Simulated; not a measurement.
Values are calculated unless marked as measured or tabulated.
All-electron atom: Pm4+ in [Xe] 4f3. Level of theory: scalar-relativistic Kohn-Sham, LDA (Slater exchange, Perdew-Wang correlation), spin-polarised, spherical densities, finite nucleus; open shells are filled with parallel spins first (spin-orbit coupling, left out, can overturn this in heavy ions); Fermi nuclear charge, rms radius 4.962 fm (a radial shooting solver on a logarithmic mesh with Libxc functionals).

Normalised radial functions P(r) = r R(r), r in bohr:

| r | 5d up |
|---|---|
| 0.002966 | 0.0000 |
| 0.004568 | 0.0002 |
| 0.006981 | 0.0005 |
| 0.01075 | 0.0016 |
| 0.01643 | 0.0050 |
| 0.02511 | 0.0145 |
| 0.03867 | 0.0397 |
| 0.05909 | 0.0939 |
| 0.09102 | 0.1840 |
| 0.1391 | 0.2556 |
| 0.2142 | 0.1685 |
| 0.3274 | -0.1472 |
| 0.5003 | -0.3915 |
| 0.7706 | -0.1058 |
| 1.177 | 0.5162 |
| 1.814 | 0.7998 |
| 2.771 | 0.5000 |
| 4.269 | 0.1174 |
| 6.523 | 0.0076 |

5d up (empty): eigenvalue -36.949 eV, 2 radial nodes at r = 0.276, 0.832 bohr, <r> = 2.01 bohr, 90 % of the charge inside 2.95 bohr.

Timing: the run behind this took 0.27 s (wall time) on one thread (processor not recorded).
